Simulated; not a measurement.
Reactions of `O[SiH2][SiH2][SiH2]Cl`.

Computed with an electronic-structure code on PBE0-D4/def2-TZVP structures; ΔE is electronic, products minus reactants. CCSD(T)/CBS adds triple-zeta CCSD(T) − MP2 to the extrapolated MP2 energy (def2 sets, frozen cores). This one scheme is used for every species. Functionals use def2-TZVPP. Elements past krypton have def2 core potentials. For Se, Sn outer-core shells are correlated without core-valence functions, which leaves a few kJ/mol of doubt a bond. Scalar relativity is left out up to krypton. One conformer a species, not always the lowest.

```
                                                                       reaction  CCSD(T)/CBS(def2) (kJ/mol)
         `O[SiH2][SiH2][SiH2]Cl` + `C[SeH]` → `C[Se][SiH2]Cl` + `O[SiH2][SiH3]`                         -64
                  `O[SiH2][SiH2][SiH2]Cl` + H–F → `F[SiH2]Cl` + `O[SiH2][SiH3]`                        -132
  `O[SiH2][SiH2][SiH2]Cl` + `BN[SiH3]` → `BN([SiH3])[SiH2]Cl` + `O[SiH2][SiH3]`                         -50
              `O[SiH2][SiH2][SiH2]Cl` + `OCO` → `OCO[SiH2]O` + `[SiH3][SiH2]Cl`                        -113
        `O[SiH2][SiH2][SiH2]Cl` + `[SnH4]` → `Cl[SiH2][SnH3]` + `O[SiH2][SiH3]`                         -21
          `O[SiH2][SiH2][SiH2]Cl` + `N=C=O` → `O=C=N[SiH2]O` + `[SiH3][SiH2]Cl`                           ?
   `O[SiH2][SiH2][SiH2]Cl` + `O[SiH2]S` → `O[SiH2][SiH](O)S` + `[SiH3][SiH2]Cl`                           8
            `O[SiH2][SiH2][SiH2]Cl` + `OC=S` → `O[SiH2]OC=S` + `[SiH3][SiH2]Cl`                        -106
`O[SiH2][SiH2][SiH2]Cl` + `O[SiH](F)F` → `O[SiH2]O[SiH](F)F` + `[SiH3][SiH2]Cl`                           ?
                  `O[SiH2][SiH2][SiH2]Cl` + H₂O → `O[SiH2][SiH2]O` + `[SiH3]Cl`                           ?
```

Task: Fill in the missing values. (Estimate.)

Result: the program gave: `O[SiH2][SiH2][SiH2]Cl` + `N=C=O` → `O=C=N[SiH2]O` + `[SiH3][SiH2]Cl`: -107.6 kJ/mol; `O[SiH2][SiH2][SiH2]Cl` + `O[SiH](F)F` → `O[SiH2]O[SiH](F)F` + `[SiH3][SiH2]Cl`: -131.1 kJ/mol; `O[SiH2][SiH2][SiH2]Cl` + H₂O → `O[SiH2][SiH2]O` + `[SiH3]Cl`: -69.8 kJ/mol.

Largest T1 diagnostic: 0.018, for `N=C=O`.

Wall-clock times of runs on species here (2 to 12 atoms): PBE0-D4/def2-TZVPP single point (24 runs), 0.15 to 5 s each on 2 to 4 threads; PBE0-D4/def2-TZVP relaxation (24 runs), 0.76 s to 1.7 min each on 2 to 4 threads; CCSD(T)/def2-TZVPP single point (24 runs), 0.25 s to 3.7 min each on 2 to 4 threads, plus one NVIDIA H100 GPU for one of the runs; PBE0-D4/def2-TZVP vibrational analysis (19 runs), 0.8 s to 3 min each on 2 to 4 threads. They ran on various AMD EPYC, Arm Neoverse and Intel Xeon processors (where recorded). Some hosts and some GPUs were shared, and the program was a development build.
